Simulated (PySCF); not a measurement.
Here is a computed PBE0-D3(BJ)/def2-SVP geometry (Å):
```
C 
C   1  1.2210
C   2  1.4510  1  170.35
S   3  1.8450  2  105.54  1    -0.87
Al  4  2.2846  3   90.58  2     3.21
H   1  1.0774  2  172.31  3   174.71
H   3  1.1008  2  110.66  1  -120.49
H   3  1.1010  2  110.75  1   119.04
H   5  1.5898  4  117.54  3  -104.34
H   5  1.5899  4  117.23  3    99.07
```
Z-matrix in Å and degrees, rows numbered from 1.

Charge 0, singlet.

Question: Read off the bonds between heavy atoms and their formal orders.

Answer: C1–C2 (triple); C2–C3 (single); C3–S4 (single); S4–Al5 (single). Hydrogens: H6 on C1; H7, H8 on C3; H9, H10 on Al5.

Question: Write the SMILES.

Answer: `C#CC[S][AlH2]`, C3H5AlS.

Question: Classify the heavy atoms.

Answer: C1: terminal alkyne carbon; C2: alkyne carbon; C3: sp3 carbon bound to sulfur; S4: sulfur bonded to Al and C; Al5: aluminium bonded to S and 2 H.

Question: What is the arrangement about Al5?

Answer: It has 3 neighbours (S4, H9, H10) and has angles 120.8°, 117.5° and 117.2°, sum 355.6°, 0.22 Å off the plane of its three neighbours.

Question: What is the arrangement about S4?

Answer: It has 2 neighbours (C3, Al5) and is bent (angle 90.6°).

Timing: the PBE0-D3(BJ)/def2-SVP geometry optimisation behind this (10 atoms in its input) needed 44 s of wall time on one thread of Arm Neoverse V1, with a peak memory of 0.42 GiB. The host was shared, so the time is rough.
